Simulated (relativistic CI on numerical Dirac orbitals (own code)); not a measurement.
## Energy levels of Rn XXII

These numbers are calculated, not measured: Dirac-Coulomb-Breit CI, orbitals from a KLI potential per configuration, a model potential for QED, unscaled Slater integrals (own radial code, finite nucleus).

CI space (outside the closed core [Kr] 4d10): 4f¹⁴5s²5p³, 4f¹⁴5s5p⁴, 4f¹⁴5s²5p²5d, 4f¹⁴5s5p³5d, 4f¹⁴5s²5p²5f, 4f¹³5s²5p⁴, 4f¹⁴5s5p³5f, 4f¹⁴5s²5p²5g, 4f¹⁴5p⁴5d, 4f¹⁴5s²5p²6s, 4f¹⁴5s5p²5d², 4f¹⁴5s5p³5g, 4f¹⁴5s²5p5d5f, 4f¹³5s²5p³5d, 4f¹⁴5s²5p²6p, 4f¹⁴5p⁴6s, 4f¹⁴5s5p³6s, 4f¹⁴5s²5p²6d, 4f¹⁴5s5p²5d6s, 4f¹⁴5s²5p5f6s, 4f¹⁴5p⁵, 4f¹³5p⁶, 4f¹⁴5s²5p5d², 4f¹⁴5s²5d³, 4f¹⁴5s5p5d³, 4f¹⁴5s²5d²5f, 4f¹⁴5s5p5d²5f, 4f¹⁴5p³5d², 4f¹⁴5p²5d³, 4f¹⁴5p²5d²5f, 4f¹³5p⁴5d², 4f¹⁴5s²5p5f², 4f¹⁴5s²5d5f², 4f¹⁴5s5p5d5f², 4f¹⁴5s²5f³, 4f¹⁴5s5p5f³, 4f¹⁴5s²5p5d6s, 4f¹⁴5s²5d²6s, 4f¹⁴5s5p5d²6s, 4f¹⁴5s²5d5f6s, 4f¹⁴5s5p5d5f6s, 4f¹⁴5p⁴5f, 4f¹³5p⁵5f, 4f¹⁴5s5p²5d5f, 4f¹⁴5p²5d5f², 4f¹⁴5s²5p6s², 4f¹⁴5s²5d6s², 4f¹⁴5s5p5d6s², 4f¹⁴5s²5f6s², 4f¹⁴5s5p5f6s². Double excitations out of closed p, d and f shells are left out; levels of such configurations are missing from the list, as are those of other unlisted configurations, and high levels can miss mixing partners. These lack a partner that the ground configuration has and come out too high: 4f¹³5s²5p³5d, 4f¹⁴5s²5p²5g, 4f¹⁴5s5p³5g, 4f¹⁴5s²5p²6p, 4f¹⁴5s²5p²6d.

The lowest level is 4f¹⁴5s²5p³ ²P°3/2, with 46 % of that term; Hund's rules for 4f¹⁴5s²5p³ give ⁴S° with J = 3/2, of which the calculation keeps J, while another term leads.

```
No.  Configuration  Term     J  E (cm⁻¹)   %  Lifetime (s)           jj configuration (%)
  1     4f¹⁴5s²5p³   ²P°   3/2         0  46                                   5p3/2 (99)
  2     4f¹⁴5s²5p³   ⁴S°   3/2    305743  54      1.81e-06             5p1/2 5p3/2^2 (98)
  3     4f¹⁴5s²5p³   ²D°   5/2    330116  99      7.05e-06             5p1/2 5p3/2^2 (99)
  4     4f¹⁴5s²5p³   ²P°   1/2    360821  99      2.37e-06             5p1/2 5p3/2^2 (99)
  5     4f¹⁴5s²5p³   ²P°   3/2    671175  53      8.38e-07                   5p3/2^3 (98)
  6   4f¹⁴5s²5p²5d    ²D   3/2    674963  35      2.15e-10             5p1/2^2 5d3/2 (94)
  7      4f¹⁴5s5p⁴    ⁴P   5/2    719011  52      1.32e-10                5s 5p3/2^2 (68)
  8   4f¹⁴5s²5p²5d    ²D   5/2    784820  20      5.62e-12             5p1/2^2 5d5/2 (68)
  9      4f¹⁴5s5p⁴    ²S   1/2    807240  54      9.91e-12                5s 5p3/2^2 (91)
 10      4f¹⁴5s5p⁴    ²D   3/2    818637  33      4.75e-12                5s 5p3/2^2 (82)
 11   4f¹⁴5s²5p²5d    ⁴F   3/2    980958  34      4.26e-11         5p1/2 5p3/2 5d3/2 (93)
 12   4f¹⁴5s²5p²5d    ²F   5/2    981939  46      2.08e-10         5p1/2 5p3/2 5d3/2 (96)
 13   4f¹⁴5s²5p²5d    ⁴D   1/2    982820  77      1.88e-10         5p1/2 5p3/2 5d3/2 (96)
 14   4f¹⁴5s²5p²5d    ²G   7/2   1005038  43      4.06e-08         5p1/2 5p3/2 5d3/2 (92)
 15      4f¹⁴5s5p⁴    ⁴P   3/2   1023519  42      3.15e-10          5s 5p1/2 5p3/2^3 (49)
 16   4f¹⁴5s²5p²5d    ⁴D   7/2   1039868  48      2.01e-09         5p1/2 5p3/2 5d5/2 (99)
 17   4f¹⁴5s²5p²5d    ²D   5/2   1046520  26      7.36e-11         5p1/2 5p3/2 5d5/2 (66)
 18   4f¹⁴5s²5p²5d    ²D   5/2   1064712  32      1.37e-12         5p1/2 5p3/2 5d3/2 (75)
 19   4f¹⁴5s²5p²5d    ²G   9/2   1065476  58      5.06e-05         5p1/2 5p3/2 5d5/2 (98)
 20   4f¹⁴5s²5p²5d    ²D   3/2   1070221  32      1.10e-12         5p1/2 5p3/2 5d3/2 (83)
 21   4f¹⁴5s²5p²5d    ²P   1/2   1071745  37      1.46e-12         5p1/2 5p3/2 5d3/2 (83)
 22   4f¹⁴5s²5p²5d    ⁴D   3/2   1108077  26      4.66e-12         5p1/2 5p3/2 5d5/2 (49)
 23   4f¹⁴5s²5p²5d    ²S   1/2   1121910  35      3.69e-12         5p1/2 5p3/2 5d5/2 (57)
 24   4f¹⁴5s²5p²5d    ²F   7/2   1124787  47      3.75e-12         5p1/2 5p3/2 5d5/2 (88)
 25   4f¹⁴5s²5p²5d    ²F   5/2   1125541  33      2.26e-12         5p1/2 5p3/2 5d5/2 (59)
 26   4f¹⁴5s²5p²5d    ²D   3/2   1140345  37      3.44e-12         5p1/2 5p3/2 5d5/2 (78)
 27      4f¹⁴5s5p⁴    ²D   5/2   1151335  36      2.32e-12         5p1/2 5p3/2 5d5/2 (51)
 28      4f¹⁴5s5p⁴    ²P   3/2   1184135  39      2.15e-12          5s 5p1/2 5p3/2^3 (70)
 29   4f¹⁴5s²5p²5d    ²P   1/2   1194268  40      1.77e-12          5s 5p1/2 5p3/2^3 (47)
 30     4f¹³5s²5p⁴   ⁴G°  11/2   1211511  73      1.13e-03           4f7/2^7 5p3/2^2 (99)
 31     4f¹³5s²5p⁴   ²G°   9/2   1211892  49      3.02e-06          4f7/2^7 5p3/2^2 (100)
 32     4f¹³5s²5p⁴   ²F°   7/2   1214822  46      8.66e-08           4f7/2^7 5p3/2^2 (98)
 33     4f¹³5s²5p⁴   ²D°   3/2   1215352  63      2.40e-08           4f7/2^7 5p3/2^2 (99)
 34     4f¹³5s²5p⁴   ²D°   5/2   1222380  46      1.54e-08           4f7/2^7 5p3/2^2 (99)
 35     4f¹³5s²5p⁴   ²F°   7/2   1258629  70      5.85e-08           4f7/2^7 5p3/2^2 (94)
 36     4f¹³5s²5p⁴   ²F°   5/2   1265974  34      3.63e-08  4f5/2^5 4f7/2^8 5p3/2^2 (100)
 37     4f¹³5s²5p⁴   ⁴D°   3/2   1270889  50      9.51e-09   4f5/2^5 4f7/2^8 5p3/2^2 (99)
 38     4f¹³5s²5p⁴   ⁴D°   1/2   1271785  75      7.91e-09   4f5/2^5 4f7/2^8 5p3/2^2 (99)
 39     4f¹³5s²5p⁴   ²G°   9/2   1275081  42      1.15e-06   4f5/2^5 4f7/2^8 5p3/2^2 (99)
 40     4f¹³5s²5p⁴   ²G°   7/2   1278210  39      6.26e-08   4f5/2^5 4f7/2^8 5p3/2^2 (93)
 41     4f¹³5s²5p⁴   ²F°   5/2   1319115  69      7.59e-08   4f5/2^5 4f7/2^8 5p3/2^2 (98)
 42   4f¹⁴5s²5p²5d    ⁴P   1/2   1373146  39      1.51e-12             5p3/2^2 5d3/2 (85)
 43   4f¹⁴5s²5p²5d    ²D   3/2   1374105  34      1.32e-12             5p3/2^2 5d3/2 (89)
 44   4f¹⁴5s²5p²5d    ²D   5/2   1376401  28      1.48e-12             5p3/2^2 5d3/2 (84)
 45   4f¹⁴5s²5p²5d    ²F   7/2   1377635  42      7.08e-12             5p3/2^2 5d5/2 (80)
 46   4f¹⁴5s²5p²5d    ²P   1/2   1379441  40      1.17e-10             5p3/2^2 5d5/2 (73)
 47   4f¹⁴5s²5p²5d    ⁴F   9/2   1386453  58      1.37e-06             5p3/2^2 5d5/2 (98)
 48   4f¹⁴5s²5p²5d    ²F   7/2   1392172  64      1.80e-12             5p3/2^2 5d3/2 (75)
 49    4f¹⁴5s5p³5d   ⁴D°   5/2   1403974  28      5.35e-11            5s 5p3/2 5d3/2 (91)
 50    4f¹⁴5s5p³5d   ⁴P°   1/2   1406921  41      6.49e-11            5s 5p3/2 5d3/2 (92)
 51    4f¹⁴5s5p³5d   ⁶D°   3/2   1407741  33      3.36e-11            5s 5p3/2 5d3/2 (92)
 52    4f¹⁴5s5p³5d   ⁶D°   7/2   1415594  28      1.16e-10            5s 5p3/2 5d3/2 (77)
 53   4f¹⁴5s²5p²5d    ²D   3/2   1422306  63      1.59e-12             5p3/2^2 5d3/2 (85)
 54   4f¹⁴5s²5p²5d    ²D   5/2   1445207  78      9.74e-10             5p3/2^2 5d5/2 (98)
 55    4f¹⁴5s5p³5d   ⁴F°   3/2   1457011  29      1.03e-11            5s 5p3/2 5d3/2 (71)
 56    4f¹⁴5s5p³5d   ⁴F°   9/2   1459868  43      9.85e-11            5s 5p3/2 5d5/2 (94)
 57    4f¹⁴5s5p³5d   ⁴G°   5/2   1475513  26      1.94e-11            5s 5p3/2 5d3/2 (78)
 58   4f¹⁴5s²5p²5d    ²D   3/2   1486804  45      2.17e-12             5p3/2^2 5d5/2 (87)
 59    4f¹⁴5s5p³5d   ⁴D°   5/2   1497902  32      7.68e-12            5s 5p3/2 5d5/2 (91)
 60    4f¹⁴5s5p³5d   ⁴D°   1/2   1500424  52      4.90e-12            5s 5p3/2 5d3/2 (90)
 61    4f¹⁴5s5p³5d   ²P°   3/2   1503734  30      1.25e-11            5s 5p3/2 5d5/2 (56)
 62   4f¹⁴5s²5p²5d    ²D   5/2   1506367  52      1.57e-12             5p3/2^2 5d5/2 (87)
 63    4f¹⁴5s5p³5d   ⁴D°   7/2   1520635  27      4.87e-12            5s 5p3/2 5d5/2 (65)
 64      4f¹⁴5s5p⁴    ²S   1/2   1534533  26      1.42e-12                5s 5p3/2^4 (68)
 65    4f¹⁴5s5p³5d   ²F°   7/2   1541332  30      2.37e-11            5s 5p3/2 5d5/2 (76)
 66     4f¹³5s²5p⁴   ⁴D°   7/2   1543263  49      3.68e-10     4f7/2^7 5p1/2 5p3/2^3 (94)
 67   4f¹⁴5s²5p²6s    ⁴P   1/2   1547152  49      1.49e-12                5p1/2^2 6s (99)
 68     4f¹³5s²5p⁴   ⁴G°   9/2   1549278  48      1.25e-07    4f7/2^7 5p1/2 5p3/2^3 (100)
 69     4f¹³5s²5p⁴   ²D°   5/2   1554327  43      2.61e-09     4f7/2^7 5p1/2 5p3/2^3 (99)
 70     4f¹³5s²5p⁴   ²F°   7/2   1564702  65      3.87e-09     4f7/2^7 5p1/2 5p3/2^3 (98)
```

Energies count from the lowest computed level; ° marks odd parity; lifetimes are radiative, by E1, M1, E2, M2, E3 decay to levels of this space only. Filled j subshells are mostly left out of the jj labels.

The mean weight of the leading LS term, summed over parents, in these 70 levels is 46 %, and that of the leading jj configuration (from the same eigenvectors) 85 %, so jj coupling describes them better and the LS labels are nominal.

At this charge energies of transitions that change n are usually good to better than 1 %, and those within a shell (Δn = 0) to a few per cent.

LS names give the leading component of a level, which can be under half, so a name can repeat, a term be missing and a line seem to break the LS rules.

The run behind this took 15 s on one thread of Arm Neoverse V1. The host was shared with other jobs.
